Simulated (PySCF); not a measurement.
PySCF input:

```python
from pyscf import gto, scf, dft

mol = gto.M(
    atom='''
    Si   -1.71605935   -0.16426501    0.11213644
    As    0.77497313    0.07429075   -0.05062150
    H    -1.90455372    1.07396271   -0.78733721
    H    -1.72429042    0.68390134    1.39990077
    H     0.95139032   -0.76361090   -1.32847615
    H     1.12817154   -1.14613761    0.81651183
    ''',
    basis='def2-tzvpd',
    charge=-1,
    spin=0,
    verbose=4,
)

mf = scf.RHF(mol).density_fit(auxbasis='def2-universal-jkfit')
mf.conv_tol = 1e-9
mf.max_cycle = 100
mf.max_memory = 1500
mf.kernel()
if not mf.converged:
    mf = mf.newton()
    mf.kernel(mf.make_rdm1())
mf.analyze()
```

Q: Which total energy does the run end on?

A: -2525.45226 Eh (HF/def2-TZVPD).

It need not be the lowest isomer of its formula. Whether it binds its extra electron was not tested at this geometry.
